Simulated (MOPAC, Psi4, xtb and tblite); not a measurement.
Torsional profile of SMILES c1ccc([SiH2]CS)cc1 (C7H10SSi), singlet. Scanned: dihedral H10–S1–C2–Si3; all other coordinates were relaxed at GFN2-xTB. Points at φ and −φ are mirror images. Heavy atoms are numbered in the order of the SMILES SC[SiH2]c1ccccc1, hydrogens after them in the order of the atoms that carry them; the mirror image has the same energies with the sign of each dihedral reversed.

- PBE/def2-SVP // GFN2-xTB (Psi4)
- GFN2-xTB (xtb and tblite)
- PM7, restricted, heats of formation // GFN2-xTB (MOPAC)
- PBE-D3(BJ)/def2-SVP // GFN2-xTB (Psi4)

Energies relative to the lowest point of each profile, in kcal/mol:

| φ / ° | PBE/def2-SVP | GFN2-xTB | PM7 |
|---|---|---|---|
| -165 | 1.3 | 1.1 | 0.1 |
| -150 | 1.5 | 1.4 | 0.2 |
| -60 | 0.0 | 0.0 | 1.8 |
| -45 | 0.1 | 0.1 | 2.4 |
| -15 | 1.0 | 0.7 | 3.4 |
| 15 | 1.0 | 0.7 | 3.4 |
| 30 | 0.5 | 0.4 | 3.0 |
| 60 | 0.0 | 0.0 | 1.8 |
| 105 | 1.5 | 1.4 | 0.7 |
| 120 | 1.9 | 1.7 | 0.6 |
| 135 | 1.8 | 1.7 | 0.4 |
| 165 | 1.3 | 1.1 | 0.1 |

Q: Estimate the PBE-D3(BJ)/def2-SVP values at these points.

A: -165: 1.4; -150: 1.6; -60: 0.0; -45: 0.1; -15: 1.0; 15: 1.0; 30: 0.5; 60: 0.0; 105: 1.6; 120: 1.9; 135: 1.9; 165: 1.4 (kcal/mol).
